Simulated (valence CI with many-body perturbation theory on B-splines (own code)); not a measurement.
Missing levels of Cm75+

Computed by relativistic CI+MBPT: three valence electrons over a frozen Dirac-Fock core [Ar], a basis of 7 s, 7 p, 8 d, 6 f, 4 g, 1 h functions for each j, with the one-electron correlation potential Σ1, the two-electron term Σ2, the three-electron term Σ3, Breit, model QED; selected CI, second order for the rest, scaled by the run's own slope (own B-spline code, finite nucleus).

No measured spectrum was set against this ion. As an estimate, large intervals hold to a few tenths of a per cent, small ones and those within an open d or f shell to about a per cent. Excitations out of the core, of the other parity, are not computed and may begin above about 330 eV (a cautious bound); beyond it only levels of the ground parity were kept, without lifetimes. Only levels of the ground parity were solved; by the run's estimate the other parity begins above the list, which can be wrong where configurations are misplaced.

| Level | E (Ry) |
| --- | --- |
| (3d3/2^3) J=3/2 | 0.000 |
| (3d3/2^2 3d5/2) J=5/2 [a] | 17.557 |
| (3d3/2^2 3d5/2) J=3/2 | ? |
| (3d3/2^2 3d5/2) J=9/2 | 18.409 |
| (3d3/2^2 3d5/2) J=7/2 | 18.557 |
| (3d3/2^2 3d5/2) J=1/2 | 18.716 |
| (3d3/2^2 3d5/2) J=5/2 [b] | ? |
| (3d3/2 3d5/2^2) J=7/2 [a] | 35.931 |
| (3d3/2 3d5/2^2) J=9/2 | ? |
| (3d3/2 3d5/2^2) J=3/2 [a] | ? |
| (3d3/2 3d5/2^2) J=11/2 | 37.261 |
| (3d3/2 3d5/2^2) J=1/2 | 37.327 |
| (3d3/2 3d5/2^2) J=5/2 [a] | 37.368 |
| (3d3/2 3d5/2^2) J=7/2 [b] | ? |
| (3d3/2 3d5/2^2) J=5/2 [b] | 38.452 |
| (3d3/2 3d5/2^2) J=3/2 [b] | 40.629 |

Levels are named by their leading jj configuration (3d3/2^4 stands for four electrons in 3d with j = 3/2), which in mixed levels can hold well under half, so a name can repeat and another be missing. Letters in brackets count levels of one name in rising energy.

**Question.** The levels stand in rising order. What does the calculation give for the missing energies?

**Answer.** (3d3/2^2 3d5/2) J=3/2 18.165; (3d3/2^2 3d5/2) J=5/2 [b] 21.310; (3d3/2 3d5/2^2) J=9/2 36.393; (3d3/2 3d5/2^2) J=3/2 [a] 37.032; (3d3/2 3d5/2^2) J=7/2 [b] 38.293.

Time and hardware: the calculation behind this took 12 s on one thread of Intel Xeon at 2.3 GHz. The host was shared, so the time is rough.
